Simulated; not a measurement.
All-electron atom: the hassium ion Hs3+ in [Rn] 5f14 6d3 7s2 (not the ground configuration).

All-electron calculation, scalar-relativistic Kohn-Sham, PBE, spin-unpolarised, spherical densities, finite nucleus; Fermi nuclear charge, rms radius 5.97 fm (estimated from 0.836 A^(1/3) + 0.57 fm). Program: a radial shooting solver on a logarithmic mesh with Libxc functionals.

Energy parts (hartree):
total: -42522.9950
kinetic: 54613.5148
electron-nucleus: -111703.9336
Hartree: 15202.5811
exchange-correlation: -635.1573

Orbitals (lengths in bohr, moments of r in powers of bohr):
1s: occ. 2; eigenvalue (hartree) -6400.239; <r^2> 0.0001598; <r^4> 7.843e-08
2s: occ. 2; eigenvalue (hartree) -1280.774; <r^2> 0.002334; <r^4> 9.793e-06
2p: occ. 6; eigenvalue (hartree) -987.1870; <r^2> 0.002340; <r^4> 0.00001107
3s: occ. 2; eigenvalue (hartree) -340.4583; <r^2> 0.01511; <r^4> 0.0003466
3p: occ. 6; eigenvalue (hartree) -261.6637; <r^2> 0.01764; <r^4> 0.0004873
3d: occ. 10; eigenvalue (hartree) -209.9755; <r^2> 0.01498; <r^4> 0.0003890
4s: occ. 2; eigenvalue (hartree) -95.91244; <r^2> 0.06771; <r^4> 0.006529
4p: occ. 6; eigenvalue (hartree) -70.37084; <r^2> 0.08396; <r^4> 0.01018
4d: occ. 10; eigenvalue (hartree) -50.67983; <r^2> 0.09054; <r^4> 0.01240
4f: occ. 14; eigenvalue (hartree) -31.83727; <r^2> 0.08286; <r^4> 0.01162
5s: occ. 2; eigenvalue (hartree) -24.70825; <r^2> 0.2657; <r^4> 0.09797
5p: occ. 6; eigenvalue (hartree) -16.31349; <r^2> 0.3520; <r^4> 0.1747
5d: occ. 10; eigenvalue (hartree) -9.28705; <r^2> 0.4594; <r^4> 0.3114
6s: occ. 2; eigenvalue (hartree) -5.10194; <r^2> 1.162; <r^4> 1.902
6p: occ. 6; eigenvalue (hartree) -2.96213; <r^2> 1.813; <r^4> 4.765
5f: occ. 14; eigenvalue (hartree) -2.84099; <r^2> 0.7466; <r^4> 0.9733
6d: occ. 3; eigenvalue (hartree) -1.30628; <r^2> 3.597; <r^4> 20.22
7s: occ. 2; eigenvalue (hartree) -1.26497; <r^2> 6.130; <r^4> 53.03
7p: occ. 0; eigenvalue (hartree) -0.83079; <r^2> 10.33; <r^4> 150.6
6f: occ. 0; eigenvalue (hartree) -0.41192; <r^2> 16.73; <r^4> 443.8

The highest occupied level is 7s at -34.422 eV. The electron density at the nucleus is 2.821e+07 e/bohr^3 (large components only). Summed over all electrons, <r^2> = 56.95 bohr^2, which gives a Langevin (diamagnetic) susceptibility term of -45.1 x 10^-6 cm^3/mol. The density falls to 0.001 e/bohr^3 at r = 3.86 bohr.

The run behind this needed 0.22 s on one thread (processor not recorded).
